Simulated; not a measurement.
The gradient vanishes at this geometry of [W(O)Cl3]+.

```xyz
5

W      0.3030     0.0276     0.1470
O      1.6308    -0.6432    -0.6355
Cl     0.8176     0.9999     2.0631
Cl    -1.1714     0.9556    -1.4243
Cl    -1.5801    -1.3397    -0.1503
```
Charge +1, spin multiplicity 3.

**Question.** A frequency calculation with PBE/def2-TZVP with def2 ECPs, unrestricted follows. What does it show?

**Answer.** Minimum. Harmonic wavenumbers (cm⁻¹): 73, 100, 138, 182, 232, 335, 370, 452, 1045. At this level the state lies 67.4 kcal/mol above the end found at multiplicity 1. At this point <S²> = 2.01. Spin–orbit coupling is left out, which matters for heavy atoms.
